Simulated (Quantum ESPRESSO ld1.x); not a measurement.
Input (ld1.x (Quantum ESPRESSO 7.5)):

```
 &input
    zed=84.0,
    iswitch=1,
    rel=2,
    dft='BLYP',
    config='[Ne] 3s2',
    rel_dist='average',
    verbosity='high',
    lsmall=.true.,
    prefix='ld1',
    max_out_wfc=37,
    file_charge='ld1.rho',
 /
```

Standard output:

```
     Program LD1 v.7.5 starts

     --------------------------- All-electron run ----------------------------

     dirac relativistic calculation

     atomic number is 84.00
     dft =BLYP   lsd =0 sic =0 latt =0  beta=0.20 tr2=1.0E-14
     Exchange-correlation= BLYP
                           (   1   3   1   3   0   0   0)
     mesh =2131 r(mesh) = 100.40211 a.u. xmin = -8.00 dx = 0.00800
     1 Ry =  13.60569312 eV, c = 137.03599908

     n l j   nl                  e(Ry)          e(Ha)          e(eV)
     Spin orbit split results
     1 0 0.5 1S 1( 2.00)   -7342.996076864   -3671.498038432 -99906.5512252
     2 0 0.5 2S 1( 2.00)   -1705.655404777    -852.827702388 -23206.6240110
     2 1 0.5 2P 1( 2.00)   -1664.873806623    -832.436903311 -22651.7621014
     2 1 1.5 2P 1( 4.00)   -1478.692873380    -739.346436690 -20118.6414584
     3 0 0.5 3S 1( 2.00)    -699.617942918    -349.808971459  -9518.7870347
     Averaged results
     1 0     1S 1( 2.00)   -7342.996076864   -3671.498038432 -99906.5512252
     2 0     2S 1( 2.00)   -1705.655404777    -852.827702388 -23206.6240110
     2 1     2P 1( 6.00)   -1540.753184461    -770.376592230 -20963.0150060
     3 0     3S 1( 2.00)    -699.617942918    -349.808971459  -9518.7870347

     final scf error:  9.4E-15 reached in  18 iterations

     Etot =  -30891.486402 Ry,  -15445.743201 Ha, -420300.084102 eV

     Ekin =   38006.892923 Ry,   19003.446462 Ha,  517110.121673 eV
     Encl =  -70799.450143 Ry,  -35399.725071 Ha, -963275.591919 eV
     Eh   =    2251.740134 Ry,    1125.870067 Ha,   30636.485252 eV
     Exc  =    -350.669316 Ry,    -175.334658 Ha,   -4771.099108 eV

     normalization and overlap integrals

     s(1S/1S) =  1.000000  <r> =   0.0155  <r2> =    0.0003  r(max) =   0.0094
     LC norm =  0.89645027 + SC norm =  0.10354973 =  1.00000000
     s(1S/2S) = -0.000000
     s(1S/3S) = -0.000000
     s(2S/2S) =  1.000000  <r> =   0.0638  <r2> =    0.0049  r(max) =   0.0549
     LC norm =  0.97543518 + SC norm =  0.02456482 =  1.00000000
     s(2S/3S) =  0.000000
     s(2P/2P) =  1.000000  <r> =   0.0521  <r2> =    0.0034  r(max) =   0.0405
     LC norm =  0.97547322 + SC norm =  0.02452678 =  1.00000000
     s(2P/2P) =  1.000000  <r> =   0.0610  <r2> =    0.0045  r(max) =   0.0479
     LC norm =  0.97841787 + SC norm =  0.02158213 =  1.00000000
     s(3S/3S) =  1.000000  <r> =   0.1546  <r2> =    0.0274  r(max) =   0.1480
     LC norm =  0.99018701 + SC norm =  0.00981299 =  1.00000000

     LC charge = 11.58876285 + SC charge =  0.41123715 = 12.00000000

     ------------------------ End of All-electron run ------------------------
```

Run on one thread of a shared host, so times are rough (Intel(R) Xeon(R) Processor @ 2.60GHz): 0.25 s of CPU time, 0.93 s wall, 18 iterations on 2131 mesh points.
